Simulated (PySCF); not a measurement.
Isomers C$_{7}$H$_{9}$NOSi:

A. SMILES C(=C)[Si@H]1C=CC(NC=O)=C1
B. `O=CN[C@]12C=C[C@@]1([SiH3])C=C2`
C. SMILES C/C(C=O)=C/C=C/[SiH2]C#N
D. SMILES C#C[C@@H]1[SiH2]CCO[C@@H]1C#N
E. `[C@H]1(C)[SiH2]C=C1C#CC(N)=O`
F. `C=C1C=C(C(=O)[SiH2]N)C1=C`

Spectrum 1. 13C{1H} NMR (computed): δ 231.4 (C), 158.6 (CH), 157.2 (C), 155.4 (C), 149.8 (C), 114.0 (CH2), 107.3 (CH2).

Spectrum 2. 13C{1H} NMR (computed): δ 158.0 (C), 155.1 (C), 154.9 (CH), 95.4 (C), 84.9 (C), 36.1 (CH), 19.3 (CH3).

Spectrum 3. 13C{1H} NMR (computed): δ 161.8 (CH), 159.2 (CH), 145.9 (CH), 69.0 (C), 58.9 (C).

Spectrum 4. 13C{1H} NMR (computed): δ 199.7 (CH), 156.2 (CH), 149.6 (CH), 139.6 (CH), 137.6 (C), 123.5 (C), 25.4 (CH3).

Spectrum 5. 13C{1H} NMR (computed): δ 120.4 (C), 84.4 (C), 80.0 (CH), 70.1 (CH), 65.5 (CH2), 18.7 (CH), 11.0 (CH2).

Spectrum 6. 13C{1H} NMR (computed): δ 160.0 (C), 158.7 (CH), 154.4 (CH), 146.5 (CH2), 142.3 (CH), 140.7 (CH), 104.0 (CH).

Equivalent nuclei averaged, single conformer, gas phase, no relativistic terms. NMR shieldings at PBE0/pcSseg-1/GIAO; geometry: GFN2-xTB; PySCF 2.14.

Shifts are taken against calculated references (same method and geometry level): 13C (186.93 ppm) against TMS. Acid and N–H amide carbonyl carbons lie up to 10 ppm further downfield in solution (hydrogen bonding). Shifts are as computed. Against solution values, carbons near 30 ppm lie about +3 ppm off and those near 130 ppm about +5 ppm. Of 1211 compounds with measured shifts, 218 miss one by over three times the rms of a fit or turn the order of signals round; such compounds aren't used in these exercises. Groups on amide-type nitrogens are kept apart (slow C–N rotation).

Match each spectrum to its structure.

Answers

1–F, 2–E, 3–B, 4–C, 5–D, 6–A.

- Spectrum 1 (F): 7 13C signals; δC 158.6 is a β carbon of a C=C–C=O unit; δC 157.2 is an α carbon of a C=C–C=O unit.
- Spectrum 2 (E): 7 13C signals; δC 158.0 is a fully substituted alkene carbon; δC 155.1 is an amide carbonyl carbon.
- Spectrum 3 (B): 5 13C signals; δC 161.8 is an alkene CH; δC 159.2 is an amide carbonyl carbon.
- Spectrum 4 (C): 7 13C signals; δC 199.7 is an aldehyde carbonyl carbon; δC 156.2 is an alkene CH.
- Spectrum 5 (D): 7 13C signals; δC 120.4 is a nitrile carbon; δC 84.4 is an alkyne carbon.
- Spectrum 6 (A): 7 13C signals; δC 160.0 is an alkene carbon bearing nitrogen; δC 158.7 is an amide carbonyl carbon.

Time and hardware: 6 timed runs behind this (PBE0/pcSseg-1 NMR shielding; inputs of 19 atoms) needed 54 to 90 s of wall time each (median 68 s), on one thread of Arm Neoverse N1 or Arm Neoverse V1. The hosts were shared with other jobs.
